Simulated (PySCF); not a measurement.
The aim was a calculation of C3H10AlN (SMILES CC(C)[NH][AlH2]), singlet, geometry from GFN2-xTB (such geometries of metal compounds can be far from the true shape) with PBE0/6-31G, IEF-PCM(water) (PySCF).

Here is a job for PySCF.
```python
from pyscf import gto, scf, dft, solvent

mol = gto.Mole()
mol.atom = '''
    Al   -0.096817   -0.431211    1.759929
    H    -1.503751   -0.121426    2.318779
    H     0.668906   -1.628647    2.360907
    N     0.631321    0.547702    0.459332
    C     0.418548    0.222152   -0.949762
    C    -0.208037   -1.162002   -1.000112
    C    -0.483402    1.253913   -1.629753
    H     1.147109    1.418763    0.533744
    H     1.384058    0.200171   -1.477995
    H    -0.423626   -1.475637   -2.018356
    H     0.461620   -1.883912   -0.531302
    H    -1.139728   -1.145520   -0.425433
    H    -0.639000    0.995902   -2.674751
    H    -1.445066    1.284279   -1.121777
    H    -0.033792    2.243484   -1.580458
'''
mol.basis = '6-31g'
mol.charge = 0
mol.spin = 0
mol.verbose = 4
mol.build()

mf = dft.RKS(mol)
mf.xc = 'pbe0'
mf.PCM()
mf.kernel()
```

What the program printed (banner, timings and long lists left out):

```
PySCF version 2.14.0

[INPUT] verbose = 4
[INPUT] num. atoms = 15
[INPUT] num. electrons = 48
[INPUT] charge = 0
[INPUT] spin (= nelec alpha-beta = 2S) = 0
[INPUT] symmetry False subgroup None
[INPUT] Mole.unit = angstrom
[INPUT] Symbol           X                Y                Z      unit          X                Y                Z       unit  Magmom
[...]
nuclear repulsion = 228.986109886802
number of shells = 47
number of NR pGTOs = 174
number of NR cGTOs = 69
basis = 6-31g
ecp = {}

******** <class 'pyscf.dft.rks.RKS'> ********
method = RKS
initial guess = minao
damping factor = 0
level_shift factor = 0
DIIS = <class 'pyscf.scf.diis.CDIIS'>
diis_start_cycle = 1
diis_space = 8
diis_damp = 0
SCF conv_tol = 1e-09
SCF conv_tol_grad = None
SCF max_cycles = 50
direct_scf = True
direct_scf_tol = 1e-13
XC library pyscf.dft.libxc version 7.1.2
    S. Lehtola, C. Steigemann, M. J. T. Oliveira, and M. A. L. Marques,  SoftwareX 7, 1–5 (2018)
XC functionals = pbe0
    C. Adamo and V. Barone,  J. Chem. Phys. 110, 6158 (1999)
    M. Ernzerhof and G. E. Scuseria,  J. Chem. Phys. 110, 5029 (1999)
radial grids:
    Treutler-Ahlrichs [JCP 102, 346 (1995); DOI:10.1063/1.469408] (M4) radial grids

becke partition: Becke, JCP 88, 2547 (1988); DOI:10.1063/1.454033
pruning grids: <function nwchem_prune>
grids dens level: 3
symmetrized grids: False
atomic radii adjust function: <function treutler_atomic_radii_adjust>
small_rho_cutoff = 0
Set gradient conv threshold to 3.16228e-05
Initial guess from minao.
tot grids = 173520
init E= -417.345135193104
[...]
cycle= 1 E= -417.036024343689  delta_E= 0.309  |g|= 0.503  |ddm|= 3.24
[...]
cycle= 2 E= -416.991393582912  delta_E= 0.0446  |g|= 0.665  |ddm|= 1.23
[...]
cycle= 3 E= -417.098233568501  delta_E= -0.107  |g|= 0.0716  |ddm|= 0.787
[...]
cycle= 4 E= -417.099409049168  delta_E= -0.00118  |g|= 0.023  |ddm|= 0.0966
[...]
cycle= 5 E= -417.099544082119  delta_E= -0.000135  |g|= 0.00239  |ddm|= 0.0244
[...]
cycle= 6 E= -417.099546006616  delta_E= -1.92e-06  |g|= 0.000845  |ddm|= 0.00455
[...]
cycle= 7 E= -417.099546189941  delta_E= -1.83e-07  |g|= 0.000149  |ddm|= 0.000983
[...]
cycle= 8 E= -417.099546197426  delta_E= -7.49e-09  |g|= 2.41e-05  |ddm|= 0.000266
[...]
cycle= 9 E= -417.099546197793  delta_E= -3.68e-10  |g|= 4.4e-06  |ddm|= 7.26e-05
[...]
Extra cycle  E= -417.099546197821  delta_E= -2.75e-11  |g|= 2.87e-06  |ddm|= 2.13e-05
converged SCF energy = -417.099546197821
```

Q: Find the mistake and give the fix.

A: mf.PCM() returns a new object, which wasn't kept. The run ends without an error, but with the wrong result: -417.09955 Eh against -417.10878 Eh for the correct input (5.79 kcal/mol). Mend: mf = mf.PCM().
```diff
 mf.xc = 'pbe0'
-mf.PCM()
+mf = mf.PCM()
+mf.with_solvent.method = 'IEF-PCM'
+mf.with_solvent.eps = 78.3553
 mf.kernel()
```
